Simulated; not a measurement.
Reactions of C₂H₄ClFSi₂ (`F[SiH2]C#C[SiH2]Cl`).

Program: an electronic-structure code. Geometries: PBE0-D4/def2-TZVP. ΔE: electronic, gas phase. CCSD(T)/CBS adds triple-zeta CCSD(T) − MP2 to the extrapolated MP2 energy (def2 sets, frozen cores). This one scheme is used for every species. Functionals use def2-TZVPP. For Ge outer-core shells are correlated without core-valence functions, which leaves a few kJ/mol of doubt a bond. Scalar relativity is left out up to krypton. Each species was taken in one conformer, which may not be the lowest.

```
                                                                       reaction  HF/CBS(def2) (eV)  MP2/CBS(def2) (eV)  PBE-D4 (eV)  ωB97M-V (eV)  CCSD(T)/CBS(def2) (eV)
                 `F[SiH2]C#C[SiH2]Cl` + ethylene → `C=C[SiH2]Cl` + `C#C[SiH2]F`               0.33                0.31         0.29          0.28                    0.30
          `F[SiH2]C#C[SiH2]Cl` + `C[SiH2]N` → `C[SiH2]N[SiH2]Cl` + `C#C[SiH2]F`              -0.44               -0.43        -0.37         -0.46                   -0.44
                        `F[SiH2]C#C[SiH2]Cl` + CH₄ → `CC#C[SiH2]Cl` + `F[SiH3]`               0.55                0.64         0.55          0.59                    0.63
 `F[SiH2]C#C[SiH2]Cl` + `CC[NH][GeH3]` → `CC[N]([GeH3])[SiH2]Cl` + `C#C[SiH2]F`              -0.33               -0.48        -0.38         -0.47                   -0.47
`F[SiH2]C#C[SiH2]Cl` + `F[Si](F)(S)Cl` → `F[Si](F)(Cl)S[SiH2]Cl` + `C#C[SiH2]F`              -0.16               -0.34        -0.33         -0.33                   -0.30
```

Largest T1 diagnostic: 0.012, for `C#C[SiH2]F`.

Wall times of runs on species here (5 to 16 atoms): PBE-D4/def2-TZVPP single point (13 runs), 0.3 to 6.5 s each on 2 to 4 threads, plus one NVIDIA H100 GPU for 2 of the runs; PBE0-D4/def2-TZVP vibrational analysis (11 runs), 1.7 s to 4.4 min each on 2 to 4 threads, plus one NVIDIA H100 GPU for 2 of the runs. They ran on various AMD EPYC, Arm Neoverse and Intel Xeon processors (where recorded). Some hosts and some GPUs were shared with other jobs. The program was a development build.
